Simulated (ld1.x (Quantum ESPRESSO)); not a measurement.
Building the ultrasoft potential for molybdenum (PBE, scalar-relativistic).

The input file (ld1.x (Quantum ESPRESSO) 7.5):

```
&input
   title='Mo', zed=42., rel=1, dft='PBE', iswitch=3,
   config='[Kr] 4d5 4f-2 5s0.75 5p0.25',
   nld=4, rlderiv=2.55, eminld=-5.0, emaxld=5.0, deld=0.02
 /
 &inputp
   pseudotype=3, tm=.true., lloc=-1, rcloc=2.25,
   nlcc=.true., new_core_ps=.true., rcore=1.00,
   which_augfun='PSQ', rmatch_augfun_nc=.true.,
   file_pseudopw='Mo.UPF', file_wfcaegen='ae.wfc', file_wfcncgen='nc.wfc', file_beta='beta', file_chi='chi', file_wfcusgen='us.wfc'
 /
7
5S  1  0   0.75   0.00  1.80  2.35  0.0
5S  1  0   0.00   2.40  1.80  2.35  0.0
4P  2  1   6.00   0.00  2.00  2.30  0.0
5P  3  1   0.25   0.00  2.00  2.30  0.0
4D  3  2   5.00   0.00  1.90  2.00  0.0
4D  3  2   0.00   0.65  1.90  2.00  0.0
4F  4  3  -2.00  -0.10  1.95  2.35  0.0
 &test
   configts(1)='4p6 4d5 5s0.75 5p0.25'
 /
```

Command:

```bash
ld1.x < Mo.in > Mo.out
```

Resulting log (shortened: banner, matrices, multipoles, cross overlaps and the repeated all-electron block are left out):

```
[... start of the log left out ...]
     s(4S/4S) =  1.000000  <r> =   1.1077  <r2> =    1.3916  r(max) =   0.9874
     s(4P/4P) =  1.000000  <r> =   1.2379  <r2> =    1.7598  r(max) =   1.0777
     s(3D/3D) =  1.000000  <r> =   0.4153  <r2> =    0.2074  r(max) =   0.3246
     s(4D/4D) =  1.000000  <r> =   1.9861  <r2> =    4.9899  r(max) =   1.3838
     s(5S/5S) =  1.000000  <r> =   3.5722  <r2> =   14.7235  r(max) =   2.9295
     s(5P/5P) =  1.000000  <r> =   5.3755  <r2> =   34.3861  r(max) =   4.1055

     ------------------------ End of All-electron run ------------------------

     --------------------- Generating US pseudopotential ---------------------

      Generating local potential from pseudized AE potential:
      Matching radius rcloc =   2.2500

      Local pseudo, rcloc= 2.253 Estimated cut-off energy=     4.91 Ry

      Computing core charge for nlcc:

       r > 1.01 : true rho core
      Core charge pseudized with two Bessel functions
      Integrated core pseudo-charge :   5.81
      Wfc-us  5S rcutus= 2.369  Estimated cut-off energy=    21.32 Ry
      Wfc-us  5S rcutus= 2.369  Estimated cut-off energy=    11.15 Ry
      Wfc-us  4P rcutus= 2.310  Estimated cut-off energy=    16.38 Ry
      Wfc-us  5P rcutus= 2.310  Estimated cut-off energy=    30.78 Ry
      Wfc-us  4D rcutus= 1.988  Estimated cut-off energy=    28.94 Ry
      Wfc-us  4D rcutus= 1.988  Estimated cut-off energy=    34.10 Ry
      Wfc-us  4F rcutus= 2.369  Estimated cut-off energy=    24.89 Ry
           3        1230        1229   100.71858912216196

 %%%%%%%%%%%%%%%%%%%%%%%%%%%%%%%%%%%%%%%%%%%%%%%%%%%%%%%%%%%%%%%%%%%%%%%%%%%%%%
     Error in routine compute_chi (1):
     n is too large
 %%%%%%%%%%%%%%%%%%%%%%%%%%%%%%%%%%%%%%%%%%%%%%%%%%%%%%%%%%%%%%%%%%%%%%%%%%%%%%

     stopping ...
```

The run stopped because near the origin the numerical χ = (ε − T − V_loc)φ did not join its small-r series within 0.05 bohr.

The run took about 0.11 s on one core of a shared server CPU.
